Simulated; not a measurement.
# Nudged elastic band run: AlB2H5O

Input:

```yaml
crystal:
  periodic: [false, false, false]
  atoms:
    - { symbol: B, position_ang: [-0.506712, 1.759447, -1.322202] }
    - { symbol: O, position_ang: [0.118826, 0.730968, -0.726546] }
    - { symbol: Al, position_ang: [0.908308, -0.596679, 0.055601] }
    - { symbol: B, position_ang: [-0.191908, -1.616773, 1.560776] }
    - { symbol: H, position_ang: [-1.178919, 1.55705, -2.32666] }
    - { symbol: H, position_ang: [-0.39947, 2.885715, -0.851257] }
    - { symbol: H, position_ang: [2.391286, -0.892913, -0.461928] }
    - { symbol: H, position_ang: [-0.906106, -2.5753, 1.317701] }
    - { symbol: H, position_ang: [-0.147003, -1.297914, 2.737314] }
basis:
  gaussian: { orbitals: def2-SVP }
hamiltonian:
  xc: pbe
  dispersion: d4
neb:
  order_check: false
  images: 9
  f_tol: 0.5
  max_iterations: 60
  initial_path: idpp
  final_atoms:
    - { symbol: B, position_ang: [-0.50538737, 1.76303796, -1.3245013] }
    - { symbol: O, position_ang: [0.1128637, 0.73252696, -0.72469337] }
    - { symbol: Al, position_ang: [0.90300707, -0.5965407, 0.05637646] }
    - { symbol: B, position_ang: [-0.19129295, -1.6206968, 1.56430251] }
    - { symbol: H, position_ang: [-1.17568542, 1.56184347, -2.3304779] }
    - { symbol: H, position_ang: [-0.39304384, 2.88966302, -0.85560982] }
    - { symbol: H, position_ang: [2.38576531, -0.89108522, -0.46644194] }
    - { symbol: H, position_ang: [-0.13599058, -1.31070817, 2.74284726] }
    - { symbol: H, position_ang: [-0.91193394, -2.57443952, 1.3209971] }
```

Run as:

```bash
$ dft run input.yaml --threads 1 --pin off --max-ram 2048MiB --backend cpu --events-out ev --progress --plain --runs-dir out
```

Output, in part (warnings, iteration lines, the closing report on the highest movable image, with atoms numbered from 0):

```
NEB end point (image 0): max|allowed force component| = 2.980e-3 eV/Å (the criterion of neb.relax_end_points is 1.000e-1)
NEB end point (image 10): max|allowed force component| = 1.433e-2 eV/Å (the criterion of neb.relax_end_points is 1.000e-1)
NEB iter   1: max|band force component| = 5.856e-1 eV/Å  barrier→ = 0.1539 eV  barrier← = 0.1538 eV  Δτ_max = 0.1479 Å  (274 SCF iters)
NEB iter   2: max|band force component| = 1.957e-1 eV/Å  barrier→ = 0.0881 eV  barrier← = 0.0880 eV  CI = image 5  Δτ_max = 0.0000 Å  (468 SCF iters)
Total energy: -10065.15339584 eV, -369.8875648913 hartree
Atom 0 at    -0.245334     2.026776    -1.102127 Å, force    -0.139446     0.025213     0.140827 eV/Å
Atom 1 at     0.150155     0.809591    -0.701829 Å, force    -0.025521     0.004405     0.019942 eV/Å
Atom 2 at     0.637996    -0.759963    -0.162706 Å, force     0.159043    -0.181386    -0.050058 eV/Å
Atom 3 at    -0.290461    -1.743990     1.495111 Å, force    -0.078577    -0.070461     0.125409 eV/Å
Atom 4 at    -1.148793     2.128019    -1.923362 Å, force     0.045522     0.001121    -0.054044 eV/Å
Atom 5 at     0.267421     3.021150    -0.602702 Å, force     0.047121     0.004674    -0.052951 eV/Å
Atom 6 at     1.831195    -1.386585    -1.018534 Å, force     0.015853     0.059449    -0.054839 eV/Å
Atom 7 at     0.081142    -2.861647     1.834643 Å, force    -0.005780     0.117178    -0.070719 eV/Å
Atom 8 at    -1.195018    -1.279750     2.164304 Å, force    -0.018216     0.039806    -0.003566 eV/Å
Dipole moment:    -0.008473    -0.261839     0.186789 e Å
```

The run converged. The threshold of 0.5 eV/Å is loose, so the images may lie well off the minimum-energy path. The order of the point at the top wasn't checked.

Final band (atoms are numbered from 1 in the order of the input):

| image | path coordinate (Å) | energy (eV) | dihedral O2–Al3–B4–H9 (°) |
| --- | --- | --- | --- |
| 0 | 0.00 | 0.000 | -91 |
| 1 | 0.43 | 0.009 | -75 |
| 2 | 0.86 | 0.031 | -57 |
| 3 | 1.29 | 0.058 | -38 |
| 4 | 1.72 | 0.080 | -20 |
| 5 | 2.15 | 0.088 | -1 |
| 6 | 2.58 | 0.081 | 19 |
| 7 | 3.01 | 0.060 | 37 |
| 8 | 3.45 | 0.033 | 56 |
| 9 | 3.88 | 0.010 | 74 |
| 10 | 4.31 | 0.000 | 90 |

Time of the run: 120 s on 1 thread of Intel(R) Xeon(R) Processor @ 2.50GHz (Skylake/Cascade Lake), on a shared host, peak memory 0.13 GiB.
